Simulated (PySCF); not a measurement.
Compound: C₅H₇F₂NOSi.
Atom-mapped SMILES: `[N:1]#[C:2][Si@@H:3]1[CH2:4][C@@H:5]([F:6])[O:7][CH2:8][C@H:9]1[F:10]` (hydrogens: H11 on Si3; H12, H13 on C4; H14 on C5; H15, H16 on C8; H17 on C9)

The closed-shell ground state was solved at several levels (PySCF, density fitting, gas phase, non-relativistic). Geometry: PBE0-D3(BJ)/def2-SVP, one conformer, isolated molecule.

```csv
level,basis functions,HOMO (eV),LUMO (eV),gap (eV),dipole (D)
PBE0/pcSseg-1,212,-8.53,-0.87,7.66,3.20
B3LYP/def2-SVPD,269,-8.39,-1.17,7.22,3.25
```

Question: Estimate the row for KT2/pcSseg-1, a basis of 212 functions; the other rows only guide the guess.

Answer: HOMO -7.13 eV, LUMO -1.84 eV, gap 5.29 eV, dipole 3.20 D.

Question: Over all these levels, which gives the widest orbital gap and which the narrowest?

Answer: PBE0/pcSseg-1 (global hybrid, 25 % exact exchange) has the widest, 7.66 eV, and KT2/pcSseg-1 (GGA) the narrowest, 5.29 eV. The two share the basis. From the narrowest to the widest the HOMO moves by -1.40 eV and the LUMO by +0.97 eV.

Question: How far do the dipole and the HOMO energy spread over the levels?

Answer: The dipole runs from 3.20 to 3.25 D (mean 3.21 D) and the HOMO from -8.53 to -7.13 eV.

Wall time of the runs with 17 atoms in the input: PBE0/pcSseg-1 NMR shielding, 34 s; KT2/pcSseg-1 NMR shielding, 36 s; TDDFT B3LYP/def2-SVPD, 4.6 min. They ran on one thread of Intel Xeon 6975P-C. Each time covers all that its run computed. The hosts were shared, so the times are rough.
